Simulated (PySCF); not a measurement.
BeF₂, singlet, at a GFN2-xTB geometry (such geometries of metal compounds can be far from the true shape).

PySCF was given this input:
```python
from pyscf import gto, scf, dft

mol = gto.Mole()
mol.atom = '''
    Be    0.000000    0.000000    0.000000
    F    -0.000000   -0.000000   -1.369539
    F     0.000000    0.000000    1.369539
'''
mol.basis = 'def2-sv(p)'
mol.charge = 0
mol.spin = 0
mol.verbose = 4
mol.build()

mf = dft.RKS(mol)
mf.xc = 'lda,vwn'
mf.kernel()
mf.analyze()
```

Question: Estimate the dipole moment that SVWN5/def2-SV(P) (PySCF) returns for this input.

Answer: 0.00 D

Question: Estimate the HOMO-LUMO gap that SVWN5/def2-SV(P) returns for this input.

Answer: 8.40 eV

Question: Give the number of basis functions at the level SVWN5/def2-SV(P).

Answer: 37

Question: What total energy does SVWN5/def2-SV(P) give?

Answer: -212.9328 Eh
